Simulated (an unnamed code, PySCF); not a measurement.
This unnamed-code input computes a BLYP/def2-TZVPD energy:

Unnamed-code input:
```yaml
crystal:
  periodic: [false, false, false]
  atoms:
    - {symbol: B, position_ang: [-1.14843013, -0.20711146, -0.57074051]}
    - {symbol: H, position_ang: [-2.11309867, -0.00850657, 0.29779315]}
    - {symbol: H, position_ang: [-1.98906154, 0.74003706, -0.22342433]}
    - {symbol: H, position_ang: [-1.35046174, -0.84431374, -1.53393370]}
    - {symbol: O, position_ang: [1.23993208, 0.13546234, 0.48961728]}
    - {symbol: C, position_ang: [0.21255265, 0.01077363, 0.06605486]}
basis:
  gaussian:
    orbitals: def2-TZVPD
hamiltonian:
  xc: {name: BLYP}
total_charge: 1
magnetization: {spin_polarized: true, initial_magnetization: 1}
output: {forces: true}
```

Write an input for the same energy in PySCF and say what it gives.


```python
from pyscf import gto, scf, dft

mol = gto.M(
    atom='''
    B    -1.14843013   -0.20711146   -0.57074051
    H    -2.11309867   -0.00850657    0.29779315
    H    -1.98906154    0.74003706   -0.22342433
    H    -1.35046174   -0.84431374   -1.53393370
    O     1.23993208    0.13546234    0.48961728
    C     0.21255265    0.01077363    0.06605486
    ''',
    basis='def2-tzvpd',
    charge=1,
    spin=1,
    verbose=4,
)

mf = dft.UKS(mol, xc='blyp').density_fit(auxbasis='def2-universal-jkfit')
mf.grids.level = 3
mf.conv_tol = 1e-9
mf.max_cycle = 100
mf.max_memory = 1500
mf.kernel()
if not mf.converged:
    mf = mf.newton()
    mf.kernel(mf.make_rdm1())
for _ in range(2):
    mo, _, stable, _ = mf.stability(return_status=True)
    if stable:
        break
    mf.kernel(mf.make_rdm1(mo, mf.mo_occ))
mf.analyze()
```
It gives -139.60474 Eh, and the unnamed code -139.60468 Eh, a difference of 0.06 mEh, from the treatment of integrals and grids.
